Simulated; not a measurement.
`C#CC[SiH3]` + `CCO` → `C#CCOCC` + SiH₄ at 600 K and 1 bar (substitution at a C–Si bond).

Calculated with an electronic-structure code (gas phase, PBE0-D4/def2-TZVP geometries, no zero-point term in ΔE). CBS: MP2 limit from def2 TZ/QZ plus the TZ coupled-cluster correction, frozen cores. This one scheme is used for every species. One conformer a species, not always the lowest.

| species | CCSD(T)/CBS energy (Eh) | H − E (kJ/mol) | S (J/(mol·K)) |
| --- | --- | --- | --- |
| `C#CC[SiH3]` | -406.77430 | 241.5 | 394.7 |
| `CCO` | -154.88256 | 250.6 | 328.9 |
| `C#CCOCC` | -270.16491 | 376.9 | 449.7 |
| SiH₄ | -291.46306 | 108.7 | 242.3 |

H − E and S are ideal-gas, rigid-rotor, harmonic terms from PBE0-D4/def2-TZVP, for one conformer and one mirror image of each species. 1 Eh = 2625.50 kJ/mol, R = 8.31446 J/(mol·K).

By hand: ΔE, ΔH, ΔS and ΔG.

ΔE = (-270.16491) + (-291.46306) − (-406.77430) − (-154.88256) = 0.02889 Eh = 75.9 kJ/mol. Δ(H − E) = 376.9 + 108.7 − 241.5 − 250.6 = -6.5, so ΔH = 69.4 kJ/mol. ΔS = 449.7 + 242.3 − 394.7 − 328.9 = -31.6 J/(mol·K). ΔG = 69.4 − 600 × (-31.6)/1000 = 88.4 kJ/mol.

By hand: the equilibrium constant, and the temperature at which ΔG would vanish if ΔH and ΔS stayed fixed.

log₁₀ K = −ΔG/(RT ln 10) = -7.7. ΔH and −TΔS have one sign here, so there is no such temperature.

ΔH outweighs TΔS. A doubt of 5 kJ/mol in ΔE shifts log₁₀ K by 0.4 here. Other conformers and mirror images would add mixing entropy, several J/(mol·K) or more a flexible species. These are equilibria of isolated gas molecules and say nothing of rates. Largest T1 diagnostic: 0.012 (customary marks: 0.02 for closed shells, 0.045 for open ones).

Wall-clock times of runs on species here (5 to 14 atoms): PBE0-D4/def2-TZVP relaxation (4 runs), 2 to 33 s each; PBE0-D4/def2-TZVP vibrational analysis (4 runs), 9 s to 3.2 min each. They ran on 2 to 4 threads of AMD EPYC 9R14 (where recorded). Some hosts were shared, and the program was a development build.
